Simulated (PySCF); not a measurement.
These 3 structures share the formula C7H10B2. Computed with PBE0-D3(BJ)/def2-SVP geometry optimisation, gas phase in PySCF. One conformer each; no zero-point energy, no entropy. No frequencies were run at this level. Point groups hold within 0.08 Å.

Question: Order them by energy at this level, lowest first, and give relative energies in kJ/mol.
A. `[BH2:1][CH:2]([BH2:3])[c:4]1[cH:5][cH:6][cH:7][cH:8][cH:9]1` with H–B1–C2–B3 120° and -60°, B1–C2–B3–H 60° and -119°, B1–C2–C4–C5 -118°
B. `[BH2:1][CH2:2][BH:3][c:4]1[cH:5][cH:6][cH:7][cH:8][cH:9]1` with H–B1–C2–B3 -80° and 97°, B1–C2–B3–C4 -91°, C2–B3–C4–C5 4°
C. `[BH:1]1[CH:2]=[CH:3][B:4]([CH:5]2[CH2:6][CH2:7]2)[CH:8]=[CH:9]1` with C3–B4–C5–C6 -144°

Answer: B (0.0), A (65.2), C (109.4).

As drawn, the highest has a three-membered ring, which the lowest lacks.

| SMILES | E (Eh) | E rel (kJ/mol) | dipole (D) | point group | A, B, C (MHz) |
| --- | --- | --- | --- | --- | --- |
| BCBc1ccccc1 | -321.82631 | 0.0 | 1.58 | C1 | 3951, 982.1, 841.3 |
| BC(B)c1ccccc1 | -321.80147 | 65.2 | 0.54 | Cs | 3625, 1111, 1004 |
| B1C=CB(C2CC2)C=C1 | -321.78466 | 109.4 | 1.76 | near Cs | 3617, 1066, 879.4 |

Q: How do the relative energies change in single points at PBE0/pcSseg-1 (no added dispersion term) on the same geometries?

A: 
```json
{"SMILES": "BCBc1ccccc1", "PBE0-D3(BJ)/def2-SVP (kJ/mol)": "0.0", "PBE0/pcSseg-1 (kJ/mol)": "0.0", "shift": "0.0"}
{"SMILES": "BC(B)c1ccccc1", "PBE0-D3(BJ)/def2-SVP (kJ/mol)": "65.2", "PBE0/pcSseg-1 (kJ/mol)": "66.3", "shift": "+1.1"}
{"SMILES": "B1C=CB(C2CC2)C=C1", "PBE0-D3(BJ)/def2-SVP (kJ/mol)": "109.4", "PBE0/pcSseg-1 (kJ/mol)": "104.8", "shift": "-4.6"}
```

Each column counts from its own lowest isomer. The order is unchanged; the largest shift is 4.6 kJ/mol.

Q: As an exercise, what shares would exp(−E/RT) give at 2000 K from these electronic energies alone (no entropy, no degeneracies)?

A: RT = 16.629 kJ/mol: BCBc1ccccc1 97.9 %, BC(B)c1ccccc1 1.9 %, B1C=CB(C2CC2)C=C1 0.1 %.

Wall time of the runs with 19 atoms in the input: PBE0/pcSseg-1 NMR shielding (3 runs), 32 to 71 s each; PBE0-D3(BJ)/def2-SVP geometry optimisation (3 runs), 2.1 to 3.7 min each. They ran on one thread of various Arm Neoverse and Intel Xeon processors. Each time covers all that its run computed. The hosts were shared, so the times are rough.
